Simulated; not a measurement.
Program: an electronic-structure code.

Input file:

```yaml
crystal:
  periodic: [false, false, false]
  atoms:
    - { symbol: Ge, position_ang: [-0.010148, 0.072952, -0.011142] }
    - { symbol: O, position_ang: [0.045994, -0.334718, 1.738321] }
    - { symbol: H, position_ang: [-0.851728, -0.375128, 2.120215] }
    - { symbol: Ge, position_ang: [2.294082, 0.000643, -0.780215] }
    - { symbol: H, position_ang: [2.852044, -1.41581, -0.509219] }
    - { symbol: H, position_ang: [2.31361, 0.291688, -2.300993] }
    - { symbol: H, position_ang: [3.144685, 1.061743, -0.037939] }
    - { symbol: H, position_ang: [-0.836583, 1.374085, -0.242004] }
    - { symbol: Cl, position_ang: [-1.120657, -1.503555, -1.069025] }
basis:
  gaussian: { orbitals: def2-SVP }
hamiltonian:
  xc: pbe
  dispersion: d4
md:
  timestep: 0.5
  n_steps: 25
  ensemble: nvt_nose_hoover
  temperature: 100000.0
  initial_velocities: maxwell_boltzmann
  seed: 579757
  nose_hoover: { tau: 100.0, chain_length: 5 }
```

Run as:

```bash
$ dft run input.yaml --threads 2 --pin off --max-ram 3072MiB --backend cpu --events-out ev --progress --plain --runs-dir out
```

**Question.** What happens when this is run, and what is wrong with the input?

**Answer.** The starting temperature is far beyond what bonds survive. The program accepted the input, but its numbers aren't properties of this system. The calculation hadn't finished when its time ran out.

```
md step     0: t =     0.00 fs  T = 100000.0 K  F+E_penalty+E_count = -127645.20849109 eV  E_kin = 90.481999 eV  conserved = -127554.72649184 eV  (27 SCF iters)
[... lines left out ...]
Error: SIGTERM received: run cancelled behind 389 evaluations of the mean field
```

Timing: the PBE-D4/def2-SVP dynamics run behind this (9 atoms in its input) was stopped at its time limit after 90 s of wall time on 2 threads of Arm Neoverse V1, with a peak memory of 0.27 GiB. The host was shared with other jobs. The program was a development build.
